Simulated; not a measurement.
# Nudged elastic band run: Cl₂F₂GaH₃

Input:

```yaml
crystal:
  periodic: [false, false, false]
  atoms:
    - { symbol: Ga, position_ang: [-0.313617, -0.903058, 0.446992] }
    - { symbol: H, position_ang: [-1.22925, 0.423683, 0.376117] }
    - { symbol: Cl, position_ang: [-1.026943, -2.632631, -0.623777] }
    - { symbol: Cl, position_ang: [0.8503, -1.151734, 2.248075] }
    - { symbol: H, position_ang: [0.919047, 0.830562, -0.875514] }
    - { symbol: F, position_ang: [1.135171, -0.144822, -0.875159] }
    - { symbol: H, position_ang: [-0.525741, 1.539336, -0.123754] }
    - { symbol: F, position_ang: [0.190834, 2.038463, -0.573081] }
basis:
  gaussian: { orbitals: def2-SVP }
hamiltonian:
  xc: pbe
neb:
  order_check: false
  images: 6
  f_tol: 0.05
  max_iterations: 60
  climbing: false
  final_atoms:
    - { symbol: Ga, position_ang: [0.51813745, -0.8508348, 0.09095326] }
    - { symbol: H, position_ang: [-2.30665895, 0.87124427, 0.52255946] }
    - { symbol: Cl, position_ang: [-1.18439782, -1.81946581, -0.76239289] }
    - { symbol: Cl, position_ang: [0.96953235, -0.73145728, 2.17316582] }
    - { symbol: H, position_ang: [1.41654951, 0.64522171, -1.11399782] }
    - { symbol: F, position_ang: [1.98121765, -0.73864951, -1.02881783] }
    - { symbol: H, position_ang: [-2.01790662, 1.5174164, 0.82331546] }
    - { symbol: F, position_ang: [0.62332744, 1.10632403, -0.70488645] }
  initial_path:
    images:
      - { positions_ang: [[-0.313617, -0.903058, 0.446992], [-1.22925, 0.423683, 0.376117], [-1.026943, -2.632631, -0.623777], [0.8503, -1.151734, 2.248075], [0.919047, 0.830562, -0.875514], [1.135171, -0.144822, -0.875159], [-0.525741, 1.539336, -0.123754], [0.190834, 2.038463, -0.573081]] }
      - { positions_ang: [[-0.27541144, -0.93325262, 0.42206281], [-1.27087002, 0.47731183, 0.32819602], [-1.0377224, -2.62961363, -0.61249589], [0.83845198, -1.03532751, 2.22315799], [0.93492236, 0.85941886, -0.85955859], [1.12018889, -0.16431223, -0.95534481], [-0.56035628, 1.45698437, -0.07408029], [0.25059791, 1.96858993, -0.47203824]] }
      - { positions_ang: [[-0.23720588, -0.96344725, 0.39713363], [-1.31249004, 0.53094066, 0.28027504], [-1.0485018, -2.62659626, -0.60121477], [0.82660396, -0.91892102, 2.19824097], [0.95079772, 0.88827572, -0.84360318], [1.10520677, -0.18380246, -1.03553062], [-0.59497155, 1.37463275, -0.02440658], [0.31036183, 1.89871686, -0.37099547]] }
      - { positions_ang: [[-0.19900033, -0.99364187, 0.37220444], [-1.35411007, 0.58456949, 0.23235406], [-1.05928121, -2.6235789, -0.58993366], [0.81475594, -0.80251453, 2.17332396], [0.96667308, 0.91713258, -0.82764777], [1.09022466, -0.20329269, -1.11571644], [-0.62958683, 1.29228112, 0.02526712], [0.37012574, 1.82884379, -0.26995271]] }
      - { positions_ang: [[-0.08017826, -0.98618141, 0.32134176], [-1.50802563, 0.64850681, 0.25327441], [-1.08177475, -2.50741244, -0.60973593], [0.83178914, -0.742475, 2.16262265], [1.03774487, 0.8906554, -0.86171689], [1.21108847, -0.28812519, -1.1376677], [-0.84275335, 1.28914975, 0.16056276], [0.43191052, 1.69568108, -0.28878206]] }
      - { positions_ang: [[0.11926031, -0.94106588, 0.24454559], [-1.77423674, 0.72275263, 0.34303609], [-1.11598244, -2.2780969, -0.66062158], [0.87770354, -0.73880243, 2.16613704], [1.16401308, 0.80884417, -0.94581053], [1.4677982, -0.43829996, -1.10138441], [-1.23447111, 1.36523864, 0.38148032], [0.49571616, 1.49922873, -0.42748353]] }
      - { positions_ang: [[0.31869888, -0.89595034, 0.16774943], [-2.04044784, 0.79699845, 0.43279778], [-1.15019013, -2.04878135, -0.71150723], [0.92361794, -0.73512985, 2.16965143], [1.2902813, 0.72703294, -1.02990418], [1.72450792, -0.58847473, -1.06510112], [-1.62618887, 1.44132752, 0.60239789], [0.5595218, 1.30277638, -0.56618499]] }
      - { positions_ang: [[0.51813745, -0.8508348, 0.09095326], [-2.30665895, 0.87124427, 0.52255946], [-1.18439782, -1.81946581, -0.76239289], [0.96953235, -0.73145728, 2.17316582], [1.41654951, 0.64522171, -1.11399782], [1.98121765, -0.73864951, -1.02881783], [-2.01790662, 1.5174164, 0.82331546], [0.62332744, 1.10632403, -0.70488645]] }
```

Command:

```bash
$ dft run input.yaml --threads 2 --pin off --max-ram 3072MiB --backend cpu --events-out ev --progress --plain --runs-dir out
```

Output, in part (warnings, iteration lines, the closing report on the highest movable image, with atoms numbered from 0):

```
NEB end point (image 0): max|allowed force component| = 2.842e-2 eV/Å (the criterion of neb.relax_end_points is 1.000e-2)
NEB end point (image 7): max|allowed force component| = 1.971e-2 eV/Å (the criterion of neb.relax_end_points is 1.000e-2)
NEB iter   1: max|band force component| = 2.511e0 eV/Å  barrier→ = 0.9771 eV  barrier← = 1.2866 eV  Δτ_max = 0.2000 Å  (212 SCF iters)
NEB iter   2: max|band force component| = 1.550e0 eV/Å  barrier→ = 0.5863 eV  barrier← = 0.8959 eV  Δτ_max = 0.2000 Å  (193 SCF iters)
NEB iter   3: max|band force component| = 1.417e0 eV/Å  barrier→ = 0.7681 eV  barrier← = 1.0776 eV  Δτ_max = 0.1874 Å  (192 SCF iters)
NEB iter   4: max|band force component| = 1.267e0 eV/Å  barrier→ = 0.6307 eV  barrier← = 0.9403 eV  Δτ_max = 0.0906 Å  (183 SCF iters)
NEB iter   5: max|band force component| = 6.292e-1 eV/Å  barrier→ = 0.5704 eV  barrier← = 0.8800 eV  Δτ_max = 0.0563 Å  (174 SCF iters)
NEB iter   6: max|band force component| = 7.040e-1 eV/Å  barrier→ = 0.5669 eV  barrier← = 0.8765 eV  Δτ_max = 0.0286 Å  (171 SCF iters)
NEB iter   7: max|band force component| = 6.712e-1 eV/Å  barrier→ = 0.5640 eV  barrier← = 0.8736 eV  Δτ_max = 0.0286 Å  (173 SCF iters)
NEB iter   8: max|band force component| = 5.625e-1 eV/Å  barrier→ = 0.5405 eV  barrier← = 0.8501 eV  Δτ_max = 0.0570 Å  (172 SCF iters)
NEB iter   9: max|band force component| = 5.993e-1 eV/Å  barrier→ = 0.4842 eV  barrier← = 0.7938 eV  Δτ_max = 0.1157 Å  (172 SCF iters)
NEB iter  10: max|band force component| = 1.599e0 eV/Å  barrier→ = 0.3194 eV  barrier← = 0.6290 eV  Δτ_max = 0.0570 Å  (186 SCF iters)
NEB iter  11: max|band force component| = 7.137e-1 eV/Å  barrier→ = 0.2341 eV  barrier← = 0.5437 eV  Δτ_max = 0.1134 Å  (172 SCF iters)
NEB iter  12: max|band force component| = 1.192e0 eV/Å  barrier→ = 0.1059 eV  barrier← = 0.4155 eV  Δτ_max = 0.1133 Å  (169 SCF iters)
NEB iter  13: max|band force component| = 3.463e-1 eV/Å  barrier→ = 0.0820 eV  barrier← = 0.3916 eV  Δτ_max = 0.1866 Å  (169 SCF iters)
NEB iter  14: max|band force component| = 4.640e-1 eV/Å  barrier→ = 0.0534 eV  barrier← = 0.3630 eV  Δτ_max = 0.0527 Å  (168 SCF iters)
NEB iter  15: max|band force component| = 9.149e-2 eV/Å  barrier→ = 0.0498 eV  barrier← = 0.3594 eV  Δτ_max = 0.0965 Å  (170 SCF iters)
NEB iter  16: max|band force component| = 2.686e-1 eV/Å  barrier→ = 0.0479 eV  barrier← = 0.3575 eV  Δτ_max = 0.0477 Å  (171 SCF iters)
NEB iter  17: max|band force component| = 7.321e-2 eV/Å  barrier→ = 0.0472 eV  barrier← = 0.3567 eV  Δτ_max = 0.0694 Å  (171 SCF iters)
NEB iter  18: max|band force component| = 8.429e-2 eV/Å  barrier→ = 0.0451 eV  barrier← = 0.3547 eV  Δτ_max = 0.0347 Å  (172 SCF iters)
NEB iter  19: max|band force component| = 3.197e-2 eV/Å  barrier→ = 0.0453 eV  barrier← = 0.3549 eV  Δτ_max = 0.0000 Å  (340 SCF iters)
Total energy: -82867.03353778 eV, -3045.3073132209 hartree
Atom 0 at    -0.325686    -0.894568     0.321524 Å, force    -0.132111     0.040291     0.061908 eV/Å
Atom 1 at    -1.309821     0.387671     0.124086 Å, force     0.029191    -0.040340     0.042094 eV/Å
Atom 2 at    -1.072031    -2.733168    -0.504406 Å, force     0.068753    -0.026518    -0.038351 eV/Å
Atom 3 at     0.836290    -0.846404     2.139458 Å, force     0.024390    -0.079063    -0.000610 eV/Å
Atom 4 at     0.951922     0.846353    -0.822608 Å, force    -0.001336    -0.137310    -0.033901 eV/Å
Atom 5 at     1.051067    -0.135415    -1.052671 Å, force     0.023893     0.039516     0.036942 eV/Å
Atom 6 at    -0.471295     1.413559     0.009355 Å, force     0.114229     0.188742    -0.042177 eV/Å
Atom 7 at     0.339355     1.961771    -0.214838 Å, force    -0.127010     0.014681    -0.025905 eV/Å
Dipole moment:    -0.104776     0.445115    -0.205478 e Å
```

The forces met the threshold. The profile has 2 maxima (images 1, 4) with wells between them (image 3): this band takes more than one step, which may be the mechanism or a detour left from its start path. No image climbed, so the highest image needn't sit at the top of the path. A band with more images between the same ends climbed to 0.15 eV, so this one has probably stepped over the top. The orbitals stay closed-shell, which can raise the energy where a bond breaks towards radicals; this wasn't checked here.

Final band (atoms are numbered from 1 in the order of the input):

```json
{"image": "0", "path coordinate (Å)": "0.00", "energy (eV)": "0.000", "Ga1–H2 (Å)": "1.61", "H5–F6 (Å)": "1.00", "H7–F8 (Å)": "0.98"}
{"image": "1", "path coordinate (Å)": "0.67", "energy (eV)": "0.045", "Ga1–H2 (Å)": "1.63", "H5–F6 (Å)": "1.01", "H7–F8 (Å)": "1.00"}
{"image": "2", "path coordinate (Å)": "1.35", "energy (eV)": "0.020", "Ga1–H2 (Å)": "1.92", "H5–F6 (Å)": "1.43", "H7–F8 (Å)": "1.56"}
{"image": "3", "path coordinate (Å)": "2.02", "energy (eV)": "-0.081", "Ga1–H2 (Å)": "2.19", "H5–F6 (Å)": "1.62", "H7–F8 (Å)": "2.03"}
{"image": "4", "path coordinate (Å)": "2.70", "energy (eV)": "-0.051", "Ga1–H2 (Å)": "2.49", "H5–F6 (Å)": "1.59", "H7–F8 (Å)": "2.15"}
{"image": "5", "path coordinate (Å)": "3.37", "energy (eV)": "-0.174", "Ga1–H2 (Å)": "2.80", "H5–F6 (Å)": "1.53", "H7–F8 (Å)": "2.28"}
{"image": "6", "path coordinate (Å)": "4.04", "energy (eV)": "-0.288", "Ga1–H2 (Å)": "3.17", "H5–F6 (Å)": "1.50", "H7–F8 (Å)": "2.59"}
{"image": "7", "path coordinate (Å)": "4.72", "energy (eV)": "-0.310", "Ga1–H2 (Å)": "3.34", "H5–F6 (Å)": "1.50", "H7–F8 (Å)": "3.08"}
```

Run time: 3.5 min on 2 threads of Intel(R) Xeon(R) Platinum 8375C CPU @ 2.90GHz (Ice Lake), on a shared host, peak memory 0.18 GiB.
